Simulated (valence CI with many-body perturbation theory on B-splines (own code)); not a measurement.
Cn⁸⁰⁺: key properties

Method: valence CI with perturbative core correlation (CI+MBPT): four valence electrons over a frozen Dirac-Fock core [Ar] 3d10, radial functions for each j: 11 s, 11 p, 9 d, 7 f, 5 g, 2 h, 1 i, with the one-electron correlation potential Σ1 (screened to all orders), the two-electron term Σ2, the three-electron term Σ3, Breit, model QED; selected single and double excitations, second order for the rest (own B-spline code, finite nucleus).

No measured spectrum was set against this ion. As an estimate, large intervals hold to a few tenths of a per cent, small ones and those within an open d or f shell to about a per cent. The start configuration was taken from a lighter ion of the sequence.

Levels are named by their leading jj configuration (3d3/2^4 stands for four electrons in 3d with j = 3/2), which in mixed levels can hold well under half, so a name can repeat and another be missing.

Rates and lifetimes use the calculated energies. Strong lines usually hold to 10 to 20 %, long lifetimes can be off by a factor of two.

(1) What is the ground level?

(2) Where does the other parity begin?

(3) What are the static dipole polarisabilities of the lowest levels?

(4) How well does LS coupling describe the low levels?

(5) Name the longest-lived excited levels whose lifetime is computed, and their main decay.

(6) What is the ionisation energy?

## Answers

(1) (4s^2 4p1/2^2) J=0, composition 67 % 4s2 4p2 3P + 33 % 4s2 4p2 1S.

(2) At (4s 4p1/2^2 4p3/2) J=2, 9339.1 × 10³ cm⁻¹.

(3) (4s^2 4p1/2^2) J=0 0.00194 bohr³, of which the core gives 0.000272.

(4) Among the lowest 20 levels the leading LS term, summed over configurations, holds 54 % on average. For single configurations the figures are 53 % in LS and 99 % in jj coupling. Terms mix most in the J = 2 level at 13337 × 10³ cm⁻¹, where the leading one holds 26 %.

(5) (4s^2 4p1/2 4p3/2) J=2 at 7697.5 × 10³ cm⁻¹ lives 788 ps, mostly by E2 to (4s^2 4p1/2^2) J=0; (4s^2 4p1/2 4p3/2) J=1 at 7642.5 × 10³ cm⁻¹ lives 223 ps, mostly by M1 to (4s^2 4p1/2^2) J=0.

(6) 7650.1 eV.

Cost: the run behind this needed 3.8 min (wall time) on one thread of Arm Neoverse V1. The host was shared with other jobs, which can slow a run.
